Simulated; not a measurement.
Reactions of C3H6O2Si, SMILES `C=C=C(O)[SiH2]O`.

Calculated with an electronic-structure code (gas phase, PBE0-D4/def2-TZVP geometries, no zero-point term in ΔE). CCSD(T)/CBS is the MP2 limit (def2-TZVPP, def2-QZVPP) plus CCSD(T) − MP2 in def2-TZVPP, frozen cores. This one scheme is used for every species. Functionals use def2-TZVPP. Elements past krypton have def2 core potentials. For Br, Se, Te outer-core shells are correlated without core-valence functions, which leaves a few kJ/mol of doubt a bond. Scalar relativity is left out up to krypton. One conformer a species, not always the lowest.

| reaction | ωB97M-V (eV) |
| --- | --- |
| `C=C=C(O)[SiH2]O` + `CN[SiH3]` → `CN([SiH3])[SiH2]O` + `C=C=CO` | -0.66 |
| `C=C=C(O)[SiH2]O` + H₂ → `C=C=CO` + `O[SiH3]` | -0.07 |
| `C=C=C(O)[SiH2]O` + `FCBr` → `O[SiH2]C(F)Br` + `C=C=CO` | 0.23 |
| `C=C=C(O)[SiH2]O` + `N=CF` → `O[SiH2]/N=C/F` + `C=C=CO` | -0.56 |
| `C=C=C(O)[SiH2]O` + `O[Si](F)(F)CCl` → `O[SiH2]C[Si](O)(F)F` + `C=C=C(O)Cl` | -0.30 |
| `C=C=C(O)[SiH2]O` + `O[SiH](O)O` → `O[SiH2]O[SiH](O)O` + `C=C=CO` | -1.25 |
| `C=C=C(O)[SiH2]O` + `OCS` → `O[SiH2]OCS` + `C=C=CO` | -1.19 |
| `C=C=C(O)[SiH2]O` + `C[SeH]` → `C[Se][SiH2]O` + `C=C=CO` | -0.55 |
| `C=C=C(O)[SiH2]O` + `ClC[TeH]` → `O[SiH2]C[TeH]` + `C=C=C(O)Cl` | -0.16 |

(1) Give the CCSD(T)/CBS values in the same order. (An estimate is asked.)

Largest T1 diagnostic: 0.013, for `N=CF`.

Results:

(1) Computed: -0.67, -0.06, 0.24, -0.54, -0.25, -1.26, -1.17, -0.57, -0.15 eV.

Wall times of runs on species here (2 to 14 atoms): PBE0-D4/def2-TZVPP single point (21 runs), 0.05 to 16 s each on 2 to 4 threads, plus one NVIDIA H100 GPU for 3 of the runs; CCSD(T)/def2-QZVPP single point (2 runs), 0.15 s to 5.7 min each on 2 threads. They ran on various AMD EPYC, Arm Neoverse and Intel Xeon processors (where recorded). Some hosts and some GPUs were shared, so the times are rough. The program was a development build.
